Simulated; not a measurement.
Results of a calculation; reference values are marked as such.
Correlation energies from several functionals, in hartree. Species: Rg [Rn] 5f14 6d10 7s1; Li2+ 1s1; Zn+ [Ar] 3d10 4s1. Level of theory: non-relativistic Kohn-Sham, exchange-only LDA, spin-polarised, spherical densities, point nucleus (a radial shooting solver on a logarithmic mesh with Libxc functionals). Every spin shell is full or empty, so the densities are truly spherical. Functionals are evaluated on that one density, not self-consistently.

functional       Rg        Li2+      Zn+
PW92        -12.082   -0.033990  -2.6047
VWN5        -12.129   -0.033926  -2.6173
Wigner      -6.0189           0  -1.5228
LYP         -6.1961           0  -1.3959
PW91        -7.8438  -0.0076841  -1.4920
AM05        -11.465   -0.029681  -2.3997
TPSS        -7.3376           0  -1.3752
revTPSS     -7.3881           0  -1.3966
SCAN        -7.4009           0  -1.3904
r2SCAN      -7.3993           0  -1.3984
B95         -9.1853           0  -1.6445

Timing: 3 timed runs behind this took 0.1 to 0.58 s of wall time each, on one thread (processor not recorded).
